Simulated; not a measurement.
Values are calculated unless marked as measured or tabulated.
Question: Ionisation of Cm, [Rn] 5f7 6d1 7s2, to Cm+, [Rn] 5f7 7s2, under several functionals. Dirac Kohn-Sham, spin-unpolarised, spherical densities, point nucleus; open shells fill j = l - 1/2 first; a radial shooting solver on a logarithmic mesh with Libxc functionals. The NIST Atomic Spectra Database gives 5.992 eV (measured). Rank these functionals by the error of their Delta-SCF ionisation energy: revPBE; AM05; LDA (Slater exchange, Perdew-Zunger correlation); BLYP; PW91; XLYP; PBE; BP86; HCTH/407.

Answer: From best to worst: LDA (Slater exchange, Perdew-Zunger correlation) 5.750 eV (-0.243); BP86 5.675 eV (-0.317); HCTH/407 5.597 eV (-0.395); PW91 5.578 eV (-0.414); PBE 5.519 eV (-0.473); AM05 5.513 eV (-0.480); revPBE 5.456 eV (-0.536); XLYP 5.410 eV (-0.582); BLYP 5.393 eV (-0.599). Spin polarisation and multiplet splitting are left out, so open shells lie too high by an amount that depends on their filling.

Beside tabulated values, note that spin-unpolarised runs miss the spin-polarisation part of the exchange energy of open shells.

Time and hardware: 18 timed runs behind this took 0.25 to 0.28 s of wall time each (median 0.26 s), on one thread (processor not recorded).
